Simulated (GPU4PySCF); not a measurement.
Computed IR spectrum (relative IR intensity) of a molecule C7H18O3Si. Geometry optimised at r2SCAN-D4/def2-TZVP. The values are those of a single conformer. Computed with r2SCAN-D4/def2-TZVP (GPU4PySCF). Frequencies are harmonic and unscaled.

Lines under 2 % of the strongest are left out, and lines within 2 cm⁻¹ are merged.

```tsv
ν (cm⁻¹)	relative intensity
330	2.4
399	3.8
445	2.1
795	16
830	14
846	14
964	6.0
981	17
989	16
1099	68
1102	100
1115	6.4
1120	9.4
1131	21
1176	2.5
1278	10
1408	2.9
1411	9.3
1478	3.5
2976	8.9
2980	9.4
2988	7.3
3010	6.4
3030	8.9
3034	13
3112	14
3114	8.3
3117	11
```

### Question
Which molecule gave these data?
A) CO[Si](OC)(OC)C(C)(C)C
B) CCCC[Si](OC)(OC)OC
C) CCO[Si](C)(OCC)OCC
D) CO[Si](C)(OC)OC(C)(C)C

### Answer
C, CCO[Si](C)(OCC)OCC
